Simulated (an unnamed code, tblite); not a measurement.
Spin states of Hf(C6H5F)2 (C₁₂H₁₀F₂Hf), formally d⁴, each relaxed with r2SCAN-D4/def2-SVP in the unnamed code. Electronic energies in the gas phase.

In the def2 sets Hf takes a core potential; there is no spin–orbit coupling. The xTB rows come from tblite.

Singlet geometry:

Cartesian coordinates in Å:
```
Hf -0.301 0.143 0.085
C -1.752 -1.451 1.321
F -3.089 -1.382 1.480
C -1.244 -2.069 0.160
C 0.203 -2.127 -0.006
C 1.054 -1.573 1.000
C 0.506 -0.826 2.085
C -0.935 -0.752 2.241
H -1.921 -2.568 -0.535
H 0.626 -2.670 -0.852
H 2.138 -1.654 0.893
H 1.155 -0.381 2.841
H -1.392 -0.247 3.094
C 1.187 0.505 -1.780
F 1.961 -0.395 -2.408
C -0.143 0.700 -2.234
C -0.919 1.754 -1.605
C -0.377 2.506 -0.529
C 0.904 2.191 0.014
C 1.703 1.164 -0.638
H -0.500 0.168 -3.116
H -1.927 1.961 -1.970
H -0.982 3.287 -0.060
H 1.334 2.785 0.821
H 2.715 0.934 -0.302
```

Triplet geometry (C2 within 0.1 Å):

Cartesian coordinates in Å:
```
Hf -0.031 -0.018 -0.042
C 1.389 -0.256 -2.104
F 1.461 -1.367 -2.856
C 0.364 0.671 -2.381
C 0.307 1.871 -1.588
C 1.251 2.067 -0.550
C 2.163 1.044 -0.186
C 2.227 -0.163 -0.971
H -0.281 0.521 -3.248
H -0.410 2.655 -1.840
H 1.203 2.979 0.051
H 2.869 1.198 0.632
H 2.984 -0.928 -0.794
C -2.405 -0.346 0.721
F -3.483 0.170 0.106
C -1.911 -1.587 0.270
C -0.773 -2.147 0.951
C -0.174 -1.429 2.015
C -0.587 -0.111 2.335
C -1.725 0.459 1.660
H -2.461 -2.145 -0.490
H -0.425 -3.149 0.694
H 0.693 -1.856 2.527
H -0.101 0.441 3.142
H -2.143 1.426 1.947
```

Run but left out: HF/def2-SVP, MP2/def2-SVP (singlet: restricted singlet, unstable towards broken spin symmetry).

Only these spin states were relaxed. A quintet, which d4 allows, wasn't run and may lie lower.

Question: Estimate which spin state lies lowest at each of these levels, and by how much: GFN1-xTB; GFN2-xTB; PBE-D4/def2-SVP; PBE0-D4/def2-SVP.

Answer: 
```
           level  triplet − singlet (kJ/mol)  lowest of these                                  remarks
        GFN1-xTB                        91.1          singlet                                        –
        GFN2-xTB                        45.4          singlet                                        –
 PBE-D4/def2-SVP                        63.1          singlet                                        –
PBE0-D4/def2-SVP                        61.7          singlet  restricted SCF unstable in HF (singlet)
```

Change of the triplet − singlet gap on mixing in exact exchange, in kJ/mol: PBE to PBE0 (25 % exact exchange) -1.4. The xTB methods have no spin-polarisation term.

```csv
state,donor atoms,mean metal–ligand distance (Å),range (Å),Mulliken spin on the metal (PBE0)
singlet,12,2.398,2.33–2.49,0
triplet,12,2.473,2.44–2.52,1.49
```

⟨S²⟩ at PBE0-D4/def2-SVP: singlet 0.00 (pure 0.00), triplet 2.01 (pure 2.00).

Wall times with 25 atoms in the input: PBE-D4/def2-SVP single point in the unnamed code (2 runs), 7 to 14 s each on 4 threads; PBE0-D4/def2-SVP single point in the unnamed code (2 runs), 13 to 22 s each on 4 threads; r2SCAN-D4/def2-SVP relaxation in the unnamed code (2 runs), 4 to 4.7 min each on 4 threads. They ran on Arm Neoverse V2. The hosts were shared, so the times are rough. The unnamed code was a development build.
